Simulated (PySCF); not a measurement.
3,5-difluoropyridine, C5H3F2N.
Z-matrix (Å and degrees, PBE0-D3(BJ)/def2-TZVP geometry), rows numbered from 1:
```
F 
C   1  1.3325
C   2  1.3845  1  119.63
N   3  1.3255  2  121.60  1  -179.95
C   4  1.3252  3  119.04  2    -0.01
C   5  1.3847  4  121.61  3    -0.00
F   6  1.3325  5  119.61  4  -179.99
C   6  1.3796  5  120.93  4     0.00
H   3  1.0850  2  120.18  1     0.04
H   5  1.0850  4  118.23  3  -179.99
H   8  1.0821  2  122.05  1    -0.04
```

The closed-shell ground state was solved at several levels (PySCF, density fitting, gas phase, non-relativistic). Isolated species at its PBE0-D3(BJ)/def2-TZVP geometry, gas phase.

```tsv
level	basis functions	HOMO (eV)	LUMO (eV)	gap (eV)	dipole (D)
KT3/pcSseg-2	330	-6.66	-2.19	4.47	0.91
B97-2/pcSseg-2	330	-7.49	-1.40	6.09	0.92
wB97X-D/pcSseg-2	330	-9.51	0.41	9.92	0.94
```

Question: Estimate the row for PBE0/pcSseg-2, a basis of 330 functions; the other rows only guide the guess.

Answer: HOMO -7.75 eV, LUMO -1.36 eV, gap 6.39 eV, dipole 0.92 D.

Question: Over all these levels, which gives the widest orbital gap and which the narrowest?

Answer: wB97X-D/pcSseg-2 (range-separated hybrid) has the widest, 9.92 eV, and KT3/pcSseg-2 (GGA) the narrowest, 4.47 eV. From the narrowest to the widest the HOMO moves by -2.85 eV and the LUMO by +2.60 eV.

Question: In the pcSseg-2 basis, how does the gap go with the fixed share of exact exchange?

Answer: KT3 (0 %) 4.47 eV; B97-2 (21 %) 6.09 eV; PBE0 (25 %) 6.39 eV. Each rise in the share widens the gap here.

Question: How far do the dipole and the HOMO energy spread over the levels?

Answer: The dipole runs from 0.91 to 0.94 D (mean 0.92 D) and the HOMO from -9.51 to -6.66 eV.

Wall times with 11 atoms in the input: B97-2/pcSseg-2 NMR shielding, 47 s; PBE0/pcSseg-2 NMR shielding, 49 s; wB97X-D/pcSseg-2 NMR shielding, 61 s; KT3/pcSseg-2 NMR shielding, 67 s. They ran on one thread of Arm Neoverse V1. The times give a sense of scale, and aren't a controlled comparison. The hosts were shared with other jobs, which can slow a run.
